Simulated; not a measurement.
Isolated molecules relaxed with PBE0-D4/def2-TZVP; ΔE leaves out vibrations. CBS: MP2 limit from def2 TZ/QZ plus the TZ coupled-cluster correction, frozen cores. This one scheme is used for every species. Functionals use def2-TZVPP. For Ga, Se outer-core shells are correlated without core-valence functions, which leaves a few kJ/mol of doubt a bond. Scalar relativity is left out up to krypton. One conformer a species, not always the lowest.

`C[Se][Ga]([F])[F]` + CH₃SH → `C[S][Ga]([F])[F]` + `C[SeH]`  (ligand exchange at a Ga–Se bond)

```tsv
level	ΔE (kJ/mol)
r2SCAN0-D4	17.5
PBE	17.3
BLYP	17.9
r2SCANh	17.0
CCSD/def2-SVP	14.2
SCS-MP2/def2-TZVPP	17.4
CCSD/def2-TZVPP	17.5
HF/def2-QZVPP	18.5
```

Question: What does CCSD(T)/CBS give? (Best estimate.)

Answer: Computed: +18.0 kJ/mol. The listed levels differ from it by -0.5, -0.7, -0.1, -1.0, -3.8, -0.6, -0.5, 0.5 kJ/mol.

Largest T1 diagnostic among the species: 0.014.

At CCSD(T), def2-SVP lies −4.0 kJ/mol from the extrapolated value and def2-TZVPP −0.9 kJ/mol. Leaving LDA and LC-ωPBE aside and taking each functional with its dispersion term where it has one, the values, not all of them listed here, spread over 6.3 kJ/mol, from B97M-V to BHLYP-D4.

CCSD(T)/CBS has its own doubt, a few kJ/mol and more with outer-core shells, so smaller differences from it don't rank the levels.

Wall times of runs on species here (6 to 8 atoms): BHLYP-D4/def2-TZVPP single point (4 runs), 0.4 to 4.5 s each; CCSD(T)/def2-SVP single point (4 runs), 0.2 to 17 s each; MP2/def2-QZVPP single point (3 runs), 9.5 to 27 s each; CCSD(T)/def2-TZVPP single point (4 runs), 1.4 s to 5 min each. They ran on 2 to 4 threads of various Arm Neoverse and Intel Xeon processors (where recorded). Some hosts were shared, and the program was a development build.
